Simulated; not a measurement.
Z-matrix (Å, degrees):
```
C
Si 1 1.972
B 1 1.509 2 65.8
H 1 1.088 2 135.8 3 -114.4
H 1 1.093 2 92.2 3 121.6
H 2 1.481 1 106.2 3 -125.8
H 2 1.486 1 122.8 3 104.8
C 3 1.529 1 137.2 2 -145.2
C 8 1.337 3 121.7 1 159.1
H 8 1.090 3 120.3 1 -21.8
H 9 1.086 8 120.5 3 -0.1
H 9 1.087 8 122.6 3 179.7
```

The species carries charge 0 and has multiplicity 1.

Question: List the r2SCAN/def2-TZVPP orbital energies in eV (the Gaussian-basis code of the program). (An estimate is asked.)

Answer: Computed: Occupied: -1790.73, -273.59, -272.96, -272.73, -180.20, -141.22, -96.12, -96.06, -96.02, -20.13, -18.58, -15.08, -13.29, -12.21, -11.40, -10.83, -10.30, -8.75, -8.49, -7.57, -6.80, -5.69. Lowest empty: -2.66, -0.49, 0.05, 1.09, 1.37, 1.69, 2.16, 2.48.
